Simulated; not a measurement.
Relaxation of Ir2(CO)8 unbridged (Ir₂C₈O₈) with RKS PBE-D4/def2-SVP.

```sh
$ dft run in.yaml --threads 2 --pin off --events-out ev --progress --plain --max-ram 22528MiB --backend cuda --devices 0, --max-vram 18GiB
```

```yaml
crystal:
  periodic: [false, false, false]
  atoms:
    - {symbol: C, position_ang: [-1.043020, 1.333410, -1.819910]}
    - {symbol: C, position_ang: [0.451410, 2.442150, 0.102800]}
    - {symbol: C, position_ang: [2.375630, 0.638700, -0.349750]}
    - {symbol: C, position_ang: [0.878070, -0.472760, -2.275140]}
    - {symbol: C, position_ang: [-1.250380, -2.127550, -0.305340]}
    - {symbol: C, position_ang: [-0.080580, 0.154500, 2.479710]}
    - {symbol: C, position_ang: [0.954790, -1.958410, 1.201980]}
    - {symbol: C, position_ang: [-2.284320, -0.011940, 0.968150]}
    - {symbol: Ir, position_ang: [0.599570, 0.886220, -0.977130]}
    - {symbol: Ir, position_ang: [-0.598610, -0.888060, 0.978440]}
    - {symbol: O, position_ang: [-2.036770, 1.597350, -2.327570]}
    - {symbol: O, position_ang: [0.357160, 3.378460, 0.758270]}
    - {symbol: O, position_ang: [3.445560, 0.488920, 0.034980]}
    - {symbol: O, position_ang: [1.041720, -1.296690, -3.055860]}
    - {symbol: O, position_ang: [-1.642450, -2.871760, -1.084820]}
    - {symbol: O, position_ang: [0.236490, 0.787290, 3.381900]}
    - {symbol: O, position_ang: [1.895020, -2.601930, 1.331780]}
    - {symbol: O, position_ang: [-3.299300, 0.522090, 0.957500]}
basis:
  gaussian: {orbitals: def2-SVP}
hamiltonian: {xc: pbe, dispersion: d4}
scf: {lower_state_search: "off"}
output: {orbitals: {seedname: orbitals}}
relax: {f_tol: 0.03, max_steps: 70}
```

It took 47 s on 2 threads of AMD EPYC 7R13 on a shared host and a share (18 GiB) of an NVIDIA H100 80GB HBM3, peak host memory 0.91 GiB.

Positions (Å) and forces (eV/Å) at steps 1, 2, 3, 4, 5, 6, 7, 8, 9, 10, 11, 12, 13, 14, 15, 16 of 19:

```xyz
18
step=1 energy=-30315.4113 eV
C    -1.043    1.333   -1.820    0.142   -0.035    0.028
C     0.451    2.442    0.103    0.010   -0.093   -0.101
C     2.376    0.639   -0.350   -0.116    0.042   -0.062
C     0.878   -0.473   -2.275    0.005    0.116    0.080
C    -1.250   -2.128   -0.305    0.022    0.078    0.118
C    -0.081    0.154    2.480   -0.043   -0.113   -0.097
C     0.955   -1.958    1.202   -0.133    0.058   -0.007
C    -2.284   -0.012    0.968    0.101   -0.065    0.030
Ir    0.600    0.886   -0.977   -0.319   -0.474    0.539
Ir   -0.599   -0.888    0.978    0.322    0.481   -0.532
O    -2.037    1.597   -2.328   -1.283    0.367   -0.657
O     0.357    3.378    0.758   -0.100    1.210    0.834
O     3.446    0.489    0.035    1.382   -0.193    0.473
O     1.042   -1.297   -3.056    0.211   -1.047   -1.018
O    -1.642   -2.872   -1.085   -0.500   -0.974   -0.990
O     0.236    0.787    3.382    0.392    0.817    1.182
O     1.895   -2.602    1.332    1.211   -0.836    0.190
O    -3.299    0.522    0.958   -1.303    0.659   -0.009
18
step=2 energy=-30315.6193 eV
C    -1.102    1.309   -1.797    0.027    0.000   -0.027
C     0.428    2.439    0.167   -0.007    0.009   -0.034
C     2.390    0.594   -0.301   -0.003    0.040   -0.008
C     0.858   -0.536   -2.264    0.023    0.023   -0.004
C    -1.238   -2.120   -0.371   -0.026    0.000    0.030
C    -0.050    0.214    2.473    0.000   -0.036    0.012
C     1.013   -1.942    1.169   -0.025   -0.018   -0.002
C    -2.298    0.041    0.926    0.004   -0.007    0.028
Ir    0.563    0.832   -0.917    0.535    0.779   -0.865
Ir   -0.562   -0.832    0.917   -0.532   -0.784    0.867
O    -2.097    1.592   -2.322    0.000    0.010    0.006
O     0.346    3.397    0.815    0.012   -0.002    0.001
O     3.480    0.452    0.069    0.000   -0.010   -0.011
O     1.030   -1.353   -3.069   -0.005    0.005   -0.002
O    -1.640   -2.887   -1.142    0.009   -0.005    0.003
O     0.257    0.840    3.399   -0.011    0.002   -0.002
O     1.955   -2.602    1.318    0.000    0.004    0.011
O    -3.333    0.563    0.928    0.001   -0.012   -0.003
18
step=3 energy=-30315.7415 eV
C    -1.060    1.378   -1.852   -0.016    0.043   -0.047
C     0.451    2.461    0.146   -0.041    0.035    0.105
C     2.428    0.644   -0.376    0.059    0.019   -0.024
C     0.867   -0.513   -2.294   -0.013   -0.117   -0.014
C    -1.289   -2.215   -0.256   -0.064   -0.093    0.098
C    -0.130    0.118    2.569   -0.060   -0.090    0.105
C     1.032   -1.924    1.160    0.163    0.075   -0.121
C    -2.298    0.052    0.904    0.003    0.163   -0.143
Ir    0.593    0.877   -0.967   -0.003   -0.001    0.002
Ir   -0.594   -0.877    0.968   -0.020   -0.032    0.033
O    -2.049    1.680   -2.376    0.013   -0.007    0.009
O     0.372    3.412    0.806    0.015   -0.049   -0.050
O     3.523    0.498   -0.026   -0.017    0.001   -0.002
O     1.031   -1.338   -3.093   -0.007    0.061    0.036
O    -1.696   -3.011   -0.996    0.023    0.043    0.015
O     0.148    0.723    3.519   -0.001   -0.012   -0.050
O     1.994   -2.558    1.289   -0.095    0.029    0.018
O    -3.324    0.593    0.876    0.061   -0.069    0.028
18
step=4 energy=-30315.8254 eV
C    -1.030    1.427   -1.890    0.001    0.119   -0.112
C     0.451    2.454    0.162   -0.048    0.061    0.157
C     2.454    0.678   -0.431    0.126    0.060   -0.090
C     0.855   -0.525   -2.289   -0.020   -0.170   -0.033
C    -1.339   -2.300   -0.145   -0.081   -0.146    0.193
C    -0.203    0.023    2.657   -0.127   -0.163    0.151
C     1.082   -1.864    1.103    0.136    0.140   -0.153
C    -2.270    0.108    0.833    0.080    0.154   -0.178
Ir    0.607    0.897   -0.990   -0.194   -0.277    0.309
Ir   -0.611   -0.902    0.995    0.151    0.215   -0.241
O    -2.011    1.748   -2.418    0.063   -0.046    0.051
O     0.372    3.395    0.835    0.011   -0.126   -0.095
O     3.556    0.534   -0.101   -0.093    0.002   -0.001
O     1.010   -1.358   -3.081   -0.021    0.115    0.101
O    -1.756   -3.125   -0.849    0.069    0.154    0.092
O     0.047    0.601    3.634   -0.019   -0.081   -0.176
O     2.069   -2.465    1.207   -0.221    0.112   -0.007
O    -3.281    0.674    0.769    0.188   -0.126    0.031
18
step=5 energy=-30315.9347 eV
C    -0.996    1.474   -1.926   -0.027    0.153   -0.146
C     0.445    2.437    0.186   -0.068    0.069    0.233
C     2.475    0.712   -0.486    0.181    0.064   -0.100
C     0.838   -0.543   -2.274   -0.043   -0.244   -0.032
C    -1.382   -2.375   -0.032   -0.063   -0.154    0.068
C    -0.276   -0.073    2.733   -0.073   -0.049    0.161
C     1.126   -1.795    1.040    0.054    0.112   -0.091
C    -2.231    0.164    0.759    0.093    0.064   -0.113
Ir    0.611    0.904   -0.997   -0.194   -0.272    0.305
Ir   -0.618   -0.911    1.005    0.161    0.220   -0.249
O    -1.965    1.818   -2.465    0.131   -0.075    0.086
O     0.366    3.371    0.867    0.012   -0.179   -0.135
O     3.587    0.578   -0.180   -0.173    0.016   -0.018
O     0.986   -1.383   -3.060   -0.028    0.160    0.145
O    -1.815   -3.231   -0.692    0.133    0.302    0.255
O    -0.057    0.469    3.740   -0.078   -0.221   -0.351
O     2.134   -2.368    1.120   -0.304    0.185   -0.040
O    -3.228    0.753    0.663    0.286   -0.151    0.017
18
step=6 energy=-30316.0891 eV
C    -0.948    1.524   -1.968    0.034    0.106   -0.085
C     0.413    2.383    0.248   -0.079   -0.065    0.199
C     2.493    0.758   -0.550    0.083    0.059   -0.100
C     0.798   -0.597   -2.218   -0.090   -0.187    0.084
C    -1.408   -2.416    0.072   -0.059   -0.191   -0.233
C    -0.338   -0.161    2.772    0.070    0.212    0.214
C     1.169   -1.709    0.961   -0.020    0.052   -0.019
C    -2.172    0.230    0.672    0.062   -0.012   -0.029
Ir    0.601    0.888   -0.980    0.008    0.017   -0.016
Ir   -0.599   -0.884    0.975   -0.076   -0.134    0.141
O    -1.893    1.892   -2.531    0.120   -0.048    0.052
O     0.328    3.305    0.942    0.000   -0.090   -0.058
O     3.615    0.650   -0.276   -0.133    0.031   -0.031
O     0.936   -1.447   -2.991   -0.016    0.069    0.074
O    -1.868   -3.309   -0.521    0.221    0.478    0.446
O    -0.157    0.321    3.819   -0.152   -0.378   -0.560
O     2.188   -2.262    1.022   -0.200    0.162   -0.060
O    -3.157    0.834    0.553    0.228   -0.081   -0.020
18
step=7 energy=-30316.2340 eV
C    -0.875    1.595   -2.030    0.070    0.080   -0.046
C     0.363    2.292    0.347    0.029   -0.054   -0.042
C     2.516    0.829   -0.645    0.021    0.054   -0.099
C     0.729   -0.682   -2.124   -0.021    0.062    0.034
C    -1.418   -2.443    0.147   -0.141   -0.337   -0.264
C    -0.387   -0.221    2.793    0.071    0.230    0.380
C     1.198   -1.628    0.893    0.003   -0.188    0.173
C    -2.112    0.280    0.594   -0.196   -0.091    0.136
Ir    0.601    0.887   -0.978   -0.038   -0.055    0.060
Ir   -0.596   -0.880    0.971    0.036    0.042   -0.048
O    -1.792    1.989   -2.621    0.117   -0.015    0.015
O     0.258    3.182    1.078   -0.039   -0.078    0.056
O     3.649    0.752   -0.405   -0.095    0.051   -0.055
O     0.842   -1.563   -2.864   -0.047   -0.047    0.079
O    -1.902   -3.366   -0.380    0.277    0.565    0.437
O    -0.242    0.201    3.871   -0.139   -0.362   -0.658
O     2.240   -2.142    0.917   -0.142    0.182   -0.093
O    -3.070    0.917    0.435    0.234   -0.038   -0.064
18
step=8 energy=-30316.3345 eV
C    -0.788    1.677   -2.099   -0.055   -0.037    0.071
C     0.340    2.227    0.411    0.035   -0.038   -0.060
C     2.539    0.909   -0.755   -0.021   -0.079    0.054
C     0.676   -0.730   -2.064   -0.011    0.079    0.016
C    -1.411   -2.448    0.204   -0.166   -0.384   -0.367
C    -0.426   -0.264    2.788    0.116    0.316    0.438
C     1.205   -1.613    0.897    0.261   -0.030   -0.046
C    -2.110    0.278    0.577   -0.171    0.184   -0.117
Ir    0.605    0.892   -0.985    0.091    0.131   -0.142
Ir   -0.582   -0.859    0.948   -0.194   -0.294    0.322
O    -1.669    2.102   -2.725    0.210    0.006    0.013
O     0.212    3.074    1.190   -0.013   -0.156   -0.029
O     3.683    0.873   -0.557   -0.145    0.095   -0.124
O     0.754   -1.651   -2.760   -0.055    0.056    0.138
O    -1.916   -3.395   -0.249    0.246    0.487    0.363
O    -0.320    0.093    3.892   -0.116   -0.298   -0.568
O     2.260   -2.099    0.899   -0.224    0.111    0.003
O    -3.051    0.932    0.388    0.211   -0.150    0.034
18
step=9 energy=-30316.3988 eV
C    -0.715    1.744   -2.132   -0.372    0.096   -0.136
C     0.334    2.154    0.475   -0.004    0.224    0.186
C     2.544    0.956   -0.848    0.370   -0.098    0.144
C     0.606   -0.766   -2.006    0.013   -0.214   -0.198
C    -1.403   -2.479    0.240   -0.184   -0.361   -0.069
C    -0.466   -0.282    2.806   -0.021    0.053    0.407
C     1.220   -1.565    0.896    0.220   -0.139    0.064
C    -2.095    0.273    0.529   -0.255    0.097   -0.018
Ir    0.601    0.888   -0.979    0.062    0.090   -0.103
Ir   -0.596   -0.881    0.972    0.120    0.182   -0.198
O    -1.537    2.222   -2.805    0.517   -0.176    0.280
O     0.191    2.952    1.306    0.046   -0.325   -0.264
O     3.701    0.974   -0.722   -0.587    0.075   -0.169
O     0.640   -1.726   -2.660   -0.048    0.324    0.266
O    -1.915   -3.443   -0.163    0.192    0.350    0.162
O    -0.394    0.035    3.923   -0.040   -0.125   -0.411
O     2.295   -2.004    0.874   -0.246    0.114    0.012
O    -3.011    0.946    0.293    0.217   -0.166    0.044
18
step=10 energy=-30316.4521 eV
C    -0.660    1.825   -2.118    0.256   -0.132    0.174
C     0.380    2.092    0.520    0.085   -0.154   -0.255
C     2.540    0.951   -0.945   -0.340    0.020   -0.052
C     0.520   -0.765   -1.985    0.005    0.299    0.103
C    -1.356   -2.516    0.301    0.160    0.292    0.008
C    -0.550   -0.299    2.805    0.036    0.000   -0.334
C     1.254   -1.499    0.931   -0.298    0.130    0.026
C    -2.104    0.245    0.453    0.250   -0.209    0.057
Ir    0.609    0.899   -0.992   -0.110   -0.161    0.182
Ir   -0.584   -0.861    0.951   -0.048   -0.076    0.082
O    -1.407    2.374   -2.809   -0.237    0.219   -0.257
O     0.252    2.826    1.402   -0.031    0.241    0.288
O     3.694    1.004   -0.918    0.420    0.037   -0.024
O     0.484   -1.742   -2.599   -0.018   -0.321   -0.210
O    -1.846   -3.503   -0.050   -0.109   -0.228   -0.010
O    -0.532   -0.008    3.924   -0.037    0.012    0.254
O     2.337   -1.906    0.944    0.223   -0.093    0.018
O    -3.029    0.885    0.183   -0.208    0.126   -0.051
18
step=11 energy=-30316.4863 eV
C    -0.601    1.910   -2.099   -0.006   -0.030    0.059
C     0.467    2.090    0.549    0.017   -0.109   -0.120
C     2.540    0.954   -1.047   -0.034   -0.024    0.036
C     0.454   -0.736   -2.016   -0.022    0.138    0.117
C    -1.319   -2.580    0.361    0.058    0.094   -0.081
C    -0.636   -0.305    2.812    0.040    0.077   -0.113
C     1.250   -1.481    1.012   -0.172    0.091   -0.015
C    -2.149    0.158    0.414    0.168   -0.099    0.030
Ir    0.609    0.900   -0.981   -0.065   -0.120    0.122
Ir   -0.602   -0.886    0.965    0.014    0.011   -0.021
O    -1.286    2.525   -2.804   -0.004    0.056   -0.053
O     0.403    2.837    1.431   -0.015    0.069    0.127
O     3.694    1.032   -1.116    0.038    0.022   -0.040
O     0.384   -1.686   -2.671   -0.018   -0.156   -0.102
O    -1.779   -3.599    0.056   -0.004   -0.013    0.055
O    -0.669   -0.014    3.933   -0.034   -0.041    0.040
O     2.337   -1.872    1.078    0.116   -0.028    0.000
O    -3.100    0.750    0.123   -0.077    0.062   -0.045
18
step=12 energy=-30316.4818 eV rejected
C    -0.553    1.970   -2.049   -0.555    0.585   -0.624
C     0.512    2.013    0.623   -0.008    0.100    0.208
C     2.507    0.926   -1.127    1.032    0.068   -0.144
C     0.344   -0.758   -2.004   -0.044   -0.184   -0.102
C    -1.247   -2.601    0.382   -0.113   -0.270   -0.002
C    -0.706   -0.272    2.796   -0.037    0.010    0.242
C     1.279   -1.406    1.059    0.084   -0.059    0.071
C    -2.144    0.118    0.330   -0.138    0.036    0.005
Ir    0.580    0.854   -0.940    0.266    0.421   -0.412
Ir   -0.590   -0.874    0.960   -0.157   -0.194    0.180
O    -1.155    2.668   -2.770    0.610   -0.683    0.722
O     0.495    2.742    1.527    0.007   -0.204   -0.261
O     3.658    1.046   -1.304   -1.174   -0.115    0.171
O     0.226   -1.694   -2.682    0.026    0.249    0.182
O    -1.678   -3.650    0.123    0.144    0.325    0.064
O    -0.802    0.006    3.921    0.022   -0.060   -0.306
O     2.378   -1.764    1.160   -0.175    0.082   -0.039
O    -3.103    0.678   -0.006    0.209   -0.105    0.045
18
step=13 energy=-30316.5027 eV
C    -0.577    1.944   -2.082   -0.037    0.023   -0.044
C     0.486    2.041    0.583    0.003   -0.001    0.023
C     2.529    0.942   -1.092    0.060   -0.006   -0.012
C     0.397   -0.750   -2.003    0.004   -0.001   -0.042
C    -1.285   -2.589    0.382   -0.033   -0.066    0.042
C    -0.679   -0.299    2.813   -0.023   -0.033    0.058
C     1.261   -1.424    1.023    0.047   -0.034    0.046
C    -2.131    0.146    0.369   -0.073    0.017    0.007
Ir    0.600    0.883   -0.971   -0.025   -0.010    0.040
Ir   -0.600   -0.882    0.973    0.067    0.108   -0.129
O    -1.220    2.598   -2.792    0.069   -0.043    0.067
O     0.432    2.763    1.487    0.010    0.016    0.012
O     3.679    1.037   -1.212   -0.098   -0.003   -0.003
O     0.303   -1.700   -2.658   -0.018   -0.013    0.007
O    -1.734   -3.625    0.118    0.029    0.037   -0.009
O    -0.754   -0.039    3.941    0.000    0.008   -0.054
O     2.361   -1.783    1.084    0.040   -0.007    0.007
O    -3.070    0.739    0.038   -0.021    0.006   -0.016
18
step=14 energy=-30316.5107 eV
C    -0.554    1.985   -2.063   -0.111    0.139   -0.126
C     0.527    2.024    0.607   -0.002    0.024    0.052
C     2.522    0.927   -1.142    0.224    0.027   -0.027
C     0.345   -0.737   -2.009   -0.012   -0.067   -0.025
C    -1.249   -2.613    0.405   -0.042   -0.107   -0.017
C    -0.724   -0.298    2.801   -0.022    0.012    0.126
C     1.275   -1.395    1.065    0.118   -0.042   -0.015
C    -2.141    0.114    0.332   -0.079    0.049   -0.061
Ir    0.596    0.883   -0.965    0.018    0.028   -0.055
Ir   -0.596   -0.881    0.961   -0.008    0.002    0.055
O    -1.166    2.671   -2.773    0.141   -0.154    0.169
O     0.501    2.736    1.522    0.010   -0.048   -0.069
O     3.667    1.026   -1.308   -0.270   -0.031    0.034
O     0.218   -1.681   -2.670    0.003    0.078    0.041
O    -1.679   -3.664    0.167    0.060    0.124    0.021
O    -0.834   -0.043    3.927    0.011   -0.020   -0.145
O     2.379   -1.738    1.157   -0.115    0.043    0.004
O    -3.089    0.685   -0.015    0.077   -0.057    0.037
18
step=15 energy=-30316.5138 eV
C    -0.543    2.014   -2.042   -0.116    0.135   -0.157
C     0.561    2.005    0.616   -0.016    0.010    0.066
C     2.517    0.906   -1.172    0.237    0.014   -0.056
C     0.304   -0.733   -2.019   -0.003   -0.037   -0.034
C    -1.214   -2.621    0.415   -0.039   -0.091   -0.003
C    -0.762   -0.288    2.806   -0.002    0.013    0.049
C     1.284   -1.367    1.093    0.056    0.004    0.024
C    -2.148    0.088    0.303   -0.038    0.049    0.000
Ir    0.595    0.878   -0.968    0.013    0.036   -0.006
Ir   -0.594   -0.874    0.970   -0.024   -0.052   -0.002
O    -1.141    2.725   -2.739    0.135   -0.162    0.176
O     0.557    2.708    1.538    0.013   -0.047   -0.090
O     3.659    1.000   -1.361   -0.271   -0.030    0.049
O     0.152   -1.671   -2.684    0.007    0.083    0.057
O    -1.622   -3.681    0.177    0.059    0.129    0.022
O    -0.895   -0.029    3.929    0.007   -0.019   -0.113
O     2.391   -1.696    1.200   -0.113    0.033   -0.012
O    -3.102    0.637   -0.062    0.095   -0.066    0.031
18
step=16 energy=-30316.5163 eV
C    -0.539    2.039   -2.014   -0.074    0.110   -0.101
C     0.594    1.988    0.633    0.007    0.035    0.028
C     2.513    0.875   -1.197    0.152    0.026   -0.027
C     0.265   -0.719   -2.027   -0.013   -0.058   -0.021
C    -1.181   -2.645    0.417   -0.014   -0.022    0.001
C    -0.793   -0.271    2.789   -0.012   -0.021    0.044
C     1.291   -1.335    1.124    0.003   -0.044   -0.006
C    -2.152    0.064    0.277   -0.028   -0.033   -0.011
Ir    0.594    0.877   -0.964   -0.003    0.000   -0.016
Ir   -0.596   -0.883    0.964    0.004    0.034    0.037
O    -1.134    2.767   -2.695    0.088   -0.117    0.117
O     0.614    2.686    1.558   -0.002   -0.064   -0.078
O     3.652    0.951   -1.405   -0.171   -0.024    0.033
O     0.088   -1.648   -2.698    0.019    0.094    0.053
O    -1.565   -3.713    0.179    0.040    0.090    0.017
O    -0.945    0.007    3.905    0.011   -0.011   -0.093
O     2.402   -1.640    1.254   -0.093    0.039   -0.008
O    -3.108    0.599   -0.100    0.087   -0.036    0.032
```

In the def2 sets Ir takes a core potential; there is no spin–orbit coupling.
